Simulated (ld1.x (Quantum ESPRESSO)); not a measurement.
**Cutoff test, Pu (Z = 94), TM**

Pu, norm-conserving Troullier–Martins (Kleinman–Bylander form), made with ld1.x (Quantum ESPRESSO) 7.5 (LDA (PZ), scalar-relativistic). Core [Xe] 4f14 5d10 6s2, reference 5f6 6p6 6d0 7s1.75 7p0 (charge +0.25). Waves: 7s (bound): rc 2.95 bohr; 6d (bound, empty): rc 3.00 bohr; 5f (bound): rc 1.60 bohr; 6p (bound): rc 2.10 bohr. Local part: the p channel. Core correction: Bessel-smoothed model core inside 1.35 bohr.

The pseudo-atom Hamiltonian at the reference potential is diagonalised in spherical Bessel functions j_l(qr) that vanish at 20 bohr, with q² up to the cutoff. All-electron valence levels (Ry): 7s -0.3878, 6d -0.2052, 5f -0.2627, 6p -1.7643, 7p -0.1469.

Question: How do the lowest levels (Ry) of each channel move with the cutoff, and are there ghosts?

Answer:

| cutoff (Ry) | s #1 | s #2 | d #1 | d #2 | f #1 | f #2 | p #1 | p #2 | Σ f·Δε (mRy) |
| --- | --- | --- | --- | --- | --- | --- | --- | --- | --- |
| 8 | -0.3868 | -0.0855 | -0.2002 | 0.0141 | 0.0588 | 0.1573 | -1.7143 | -0.1447 | 2230.9 |
| 12 | -0.3874 | -0.1051 | -0.2050 | 0.0135 | 0.0588 | 0.1568 | -1.7195 | -0.1457 | 2198.0 |
| 18 | -0.3877 | -0.1663 | -0.2052 | 0.0134 | 0.0587 | 0.1564 | -1.7487 | -0.1472 | 2022.3 |
| 25 | -0.3877 | -0.1728 | -0.2052 | 0.0134 | 0.0587 | 0.1559 | -1.7621 | -0.1484 | 1941.4 |
| 35 | -0.3878 | -0.1749 | -0.2052 | 0.0134 | 0.0585 | 0.1545 | -1.7628 | -0.1485 | 1936.1 |
| 50 | -0.3878 | -0.1762 | -0.2052 | 0.0134 | 0.0561 | 0.1177 | -1.7642 | -0.1486 | 1913.8 |
| 60 | -0.3878 | -0.1762 | -0.2052 | 0.0134 | -0.0588 | 0.0610 | -1.7642 | -0.1486 | 1223.9 |
| 80 | -0.3878 | -0.1763 | -0.2052 | 0.0134 | -0.2383 | 0.0598 | -1.7643 | -0.1486 | 146.2 |
| 100 | -0.3878 | -0.1763 | -0.2052 | 0.0134 | -0.2612 | 0.0598 | -1.7643 | -0.1486 | 8.9 |
| 120 | -0.3878 | -0.1763 | -0.2052 | 0.0134 | -0.2626 | 0.0597 | -1.7643 | -0.1486 | 0.7 |
| 160 | -0.3878 | -0.1763 | -0.2052 | 0.0134 | -0.2626 | 0.0597 | -1.7643 | -0.1486 | 0.4 |
| 400 | -0.3878 | -0.1763 | -0.2052 | 0.0134 | -0.2627 | 0.0597 | -1.7643 | -0.1486 | 0.0 |

Result: ghost state, extra bound levels that the all-electron valence spectrum of the same l lacks: s at -2.40 eV (a true bound ghost makes a file unfit for plane-wave use); 10 mRy is reached at 100 Ry and 1 mRy at 120 Ry.

4 of 9 tests not solved or not reliable.

Cost: the run behind this took 4.6 s of wall time on one thread (processor not recorded).
